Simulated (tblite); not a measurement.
C4H2N2O.
InChI=1S/C4H2N2O/c5-1-4-2-6-3-7-4/h2-3H

All values are computed: GFN2-xTB (tblite) harmonic vibrations without scaling, gas phase. The method is semi-empirical: single wavenumbers can be off by several per cent or more.

How many normal modes are there?

9 atoms, non-linear: 3N − 6 = 21.

What is the point group of the computed structure, and how do the modes divide by symmetry?

Cs. The vibrations span 15 a′ + 6 a″.

How many distinct wavenumbers does the calculation give?

21: Cs has no degenerate species.

How many fundamentals are allowed in the infrared by symmetry?

21 of 21: in Cs every mode is allowed. All fundamentals are allowed in the Raman spectrum.

Which of the modes above 1550 cm⁻¹ are stretches that can be named?

C≡N 2375; aromatic C–H 3188, 3197 cm⁻¹.

Zero-point energy?

Half the sum of the wavenumbers, 12197 cm⁻¹, or 1.512 eV from 21 modes, 0.543 eV of it from above 1550 cm⁻¹.

How are the modes spread over the spectrum?

2 under 200 cm⁻¹; 3 from 200 to 600 cm⁻¹; 6 from 600 to 1000 cm⁻¹; 7 from 1000 to 1550 cm⁻¹; 1 from 2000 to 2600 cm⁻¹; 2 above 2600 cm⁻¹.

Give the mode at 3188.1 cm⁻¹ as a wavelength, a frequency, a period and a quantum of energy.

3.137 μm, 95.58 THz, 10.5 fs, 395.3 meV or 38.14 kJ/mol.

On one thread, Arm Neoverse N1 (aarch64), no GPU, shared host with 64 logical CPUs at a one-minute load of 51, this took 0.25 s of wall time. This covers the Hessian and the dipole derivatives.
